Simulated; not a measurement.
Reactions of C2H5BO2, SMILES `BC(=O)OC`.

Program: an electronic-structure code. Geometries: PBE0-D4/def2-TZVP. ΔE: electronic, gas phase. CCSD(T)/CBS adds triple-zeta CCSD(T) − MP2 to the extrapolated MP2 energy (def2 sets, frozen cores). This one scheme is used for every species. Double bonds are as drawn, so ΔE can hold a change between cis and trans. DFT in def2-TZVPP. Each species was taken in one conformer, which may not be the lowest.

```
                                             reaction  CCSD/CBS(def2) (kcal/mol)  PBE0-D4 (kcal/mol)  r2SCAN-D4 (kcal/mol)
              `BC(=O)OC` + `COCN` → `BNCOC` + `COC=O`                      -34.4               -34.1                 -33.3
    `BC(=O)OC` + `C/C=C\CC` → `C/C=C\CCC` + `BC(=O)O`                      -10.4               -10.5                  -9.5
                                `BC(=O)OC` → `C=COBO`                      -64.5               -60.5                 -59.9
              `BC(=O)OC` + `CCO` → `CCOC(=O)OC` + BH₃                       -1.3                -1.3                  -1.1
`BC(=O)OC` + `FC([SiH3])S` → `BSC(F)[SiH3]` + `COC=O`                      -22.0               -22.7                 -22.1
`BC(=O)OC` + `C[SiH](S)S` → `CS[SiH](C)S` + `BC(=O)O`                       -7.2                -8.2                  -7.1
```

Question: Give the CCSD(T)/CBS values in the same order. (Best estimate.)

Answer: the program gave: -34.3, -10.4, -63.8, -0.9, -22.4, -7.6 kcal/mol.

Largest T1 diagnostic: 0.019, for `BC(=O)O`.

Wall times of runs on species here (4 to 18 atoms): PBE0-D4/def2-TZVPP single point (15 runs), 0.45 to 7 s each on 2 to 4 threads, plus one NVIDIA H100 GPU for 2 of the runs; PBE0-D4/def2-TZVP vibrational analysis (11 runs), 3.5 s to 4.2 min each on 2 to 4 threads. They ran on various AMD EPYC, Arm Neoverse and Intel Xeon processors (where recorded). Some hosts and some GPUs were shared, and the program was a development build.
